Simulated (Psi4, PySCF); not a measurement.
C$_{4}$H$_{11}$ClGaN, singlet, at a GFN2-xTB geometry (such geometries of metal compounds can be far from the true shape) (in this run its highest filled SCF level lies above zero, so its values depend strongly on the basis, on diffuse functions most of all), atoms displaced at random by about 0.03 Å a coordinate. Base run: TPSS/STO-3G, gradient in PySCF.

PySCF was given this input:
```python
from pyscf import gto, scf, dft

mol = gto.M(
    atom='''
Ga    0.299028   -0.212859    0.004757
Cl    2.008208   -0.405165    1.198319
C     0.223772   -1.535634   -1.595390
C    -1.021837   -1.415652   -2.570067
H     0.193336   -2.555302   -1.151012
H     1.105582   -1.340024   -2.145523
H    -1.034784   -0.422950   -3.073627
H    -1.924117   -1.574761   -2.115656
H    -0.901841   -2.157344   -3.342224
N    -0.929735    1.162979    0.455703
C    -2.156059    1.396889   -0.255880
C    -0.740975    2.023404    1.560177
H    -2.987918    1.309410    0.338507
H    -2.144198    2.448819   -0.668045
H    -2.223019    0.755082   -1.104866
H    -0.701044    3.048397    1.332378
H    -1.598392    1.933239    2.301102
H     0.117635    1.742264    2.132460
''',
    basis='sto-3g',
    charge=0,
    spin=0,
    verbose=4,
)

mf = dft.RKS(mol)
mf.xc = 'tpss'
mf.kernel()
g = mf.nuc_grad_method()
grad = g.kernel()
```

Programs used: Psi4, PySCF; a row that names a program was run with it.

The coordinate followed is z of atom 14.

Each row names what was changed in the base input (with any setting that the change needs).

| change | dE/dx (Eh/bohr) | net force (Eh/bohr) | outcome |
|---|---|---|---|
| base | -0.004674 | 0.000155 | converged |
| density fitting = on; auxbasis_response = off | -0.004643 | 0.001527 | converged |
| finite difference step (bohr) = 1e-5; conv_tol = 1e-11 | - | - | not converged |
| code = psi4 | -0.004677 | 0.000660 | converged |
| grid_response = on | -0.004672 | 0.000000 | converged |
| grids.level = 1; grid_response = off | -0.004676 | 0.000711 | converged |
| grids.level = 0; grid_response = off | - | - | not converged |
| grids.level = 5; grid_response = on | -0.004678 | 0.000000 | converged |
| finite difference step (bohr) = 0.05; conv_tol = 1e-11 | - | - | not converged |
| finite difference step (bohr) = 1e-3; conv_tol = 1e-11 | - | - | not converged |
| conv_tol = 1e-6 | -0.004674 | 0.000155 | converged |
| finite difference step (bohr) = 0.01; conv_tol = 1e-11 | - | - | not converged |

The net force is zero for an exact gradient.
